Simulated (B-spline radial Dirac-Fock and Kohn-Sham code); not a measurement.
## Radiative decay of the M3 hole in Cf⁺

System: Cf⁺, [Rn] 5f10 7s1.

Calculated with a radial atomic solver, using independent-particle radiative and Coulomb Auger rates from relativistic LDA hole-state orbitals, with Dirac-Fock energies.

| line | multipole | energy (eV) | width (meV) | share (%) |
| --- | --- | --- | --- | --- |
| M3-M4 | E1 | 640.0 | 0.183 | 0.0895 |
| M3-M5 | E1 | 876.8 | 4.57 | 2.23 |
| M3-N1 | E1 | 3305.2 | 32.3 | 15.8 |
| M3-N2 | E2 | 3496.1 | 0.119 | 0.0580 |
| M3-N3 | E2 | 3829.2 | 0.101 | 0.0494 |
| M3-N4 | E1 | 4130.1 | 14.9 | 7.29 |
| M3-N5 | E1 | 4189.9 | 110 | 53.7 |
| M3-N6 | E2 | 4587.9 | 0.311 | 0.152 |
| M3-N7 | E2 | 4603.7 | 1.85 | 0.902 |
| M3-O1 | E1 | 4704.4 | 8.57 | 4.18 |
| M3-O4 | E1 | 4984.8 | 3.49 | 1.70 |
| M3-O5 | E1 | 4997.3 | 26.4 | 12.9 |
| M3-P1 | E1 | – | 1.72 | 0.837 |
| M3-O7 | E2 | 5124.4 | 0.112 | 0.0547 |
| M3-Q1 | E1 | 5126.2 | 0.121 | 0.0590 |

The listed lines hold 100.0 % of the radiative rate. A dash stands for an energy that rests on an unreliable hole state. The radiative width is 0.205 eV in the length form and 0.204 eV in the velocity form; the two differ because the transition energies are not eigenvalue differences of the potential that gave the orbitals.
